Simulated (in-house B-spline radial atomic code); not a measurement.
Radial electron density of Fl, [Rn] 5f14 6d10 7s2 7p2. Level of theory: Dirac-Hartree-Fock, average of configuration, Fermi nucleus of rms radius 6.10357 fm; calculated with a B-spline radial code for spherical atoms.

Columns: r (bohr), 4πr²n(r) (electrons per bohr), bar.

```
0.000175    10.87 ##
0.000223    15.22 ###
0.000284    20.84 ####
 0.00036    27.88 #####
0.000458    36.91 #######
0.000582    48.11 #########
 0.00074    61.91 ############
0.000941    78.51 ###############
  0.0012    98.25 ##################
 0.00152    119.9 ######################
 0.00193    143.6 ###########################
 0.00246    167.6 ###############################
 0.00312    188.9 ###################################
 0.00397      205 ######################################
 0.00505    212.2 #######################################
 0.00642    208.9 #######################################
 0.00816    196.5 #####################################
  0.0104    181.5 ##################################
  0.0132    174.7 #################################
  0.0168    184.7 ##################################
  0.0213    208.8 #######################################
  0.0271    229.8 ###########################################
  0.0344    226.6 ##########################################
  0.0438    202.6 ######################################
  0.0556      194 ####################################
  0.0707    219.9 #########################################
  0.0899    236.5 ############################################
   0.114    201.3 #####################################
   0.145    165.8 ###############################
   0.185    181.5 ##################################
   0.235    174.7 #################################
   0.298    113.1 #####################
   0.379    77.68 ##############
   0.482    79.15 ###############
   0.613    64.78 ############
   0.779    41.09 ########
    0.99    26.54 #####
    1.26    17.71 ###
     1.6     10.8 ##
    2.03    5.752 #
    2.59    2.632 
    3.29    1.129 
    4.18   0.4858 
    5.31   0.2011 
    6.75  0.06666 
    8.59  0.01461 
    10.9  0.00185 
    13.9 0.0001045
```

On this grid the curve has 5 maxima, near 0.00505, 0.0271, 0.0899, 0.185, 0.482 bohr.

The 7p3/2 radial function P(r) = rR(r), positive near the nucleus, with its small component Q(r) (sign convention: Q ≈ (P' + κP/r)/2c):

```json
{"r (bohr)": "0.000941", "P": "0.0007739", "Q": "-0.0001693"}
{"r (bohr)": "0.00152", "P": "0.001789", "Q": "-0.0003926"}
{"r (bohr)": "0.00246", "P": "0.004059", "Q": "-0.0008957"}
{"r (bohr)": "0.00397", "P": "0.008851", "Q": "-0.001971"}
{"r (bohr)": "0.00642", "P": "0.01827", "Q": "-0.004141"}
{"r (bohr)": "0.0104", "P": "0.03419", "Q": "-0.008032"}
{"r (bohr)": "0.0168", "P": "0.05332", "Q": "-0.01354"}
{"r (bohr)": "0.0271", "P": "0.05752", "Q": "-0.01792"}
{"r (bohr)": "0.0438", "P": "0.01313", "Q": "-0.0144"}
{"r (bohr)": "0.0707", "P": "-0.06749", "Q": "0.0005469"}
{"r (bohr)": "0.114", "P": "-0.04294", "Q": "0.0108"}
{"r (bohr)": "0.185", "P": "0.1022", "Q": "-0.001034"}
{"r (bohr)": "0.298", "P": "-0.01561", "Q": "-0.006391"}
{"r (bohr)": "0.482", "P": "-0.1363", "Q": "0.004539"}
{"r (bohr)": "0.779", "P": "0.1856", "Q": "0.0009446"}
{"r (bohr)": "1.26", "P": "0.1125", "Q": "-0.0031"}
{"r (bohr)": "2.03", "P": "-0.3612", "Q": "-0.0002204"}
{"r (bohr)": "3.29", "P": "-0.5481", "Q": "0.001306"}
{"r (bohr)": "5.31", "P": "-0.3578", "Q": "0.0008964"}
{"r (bohr)": "8.59", "P": "-0.1038", "Q": "0.0002488"}
{"r (bohr)": "13.9", "P": "-0.008848", "Q": "2.054e-05"}
```

Timing: a run of the calculation behind this took 2.2 s on one thread (processor not recorded).
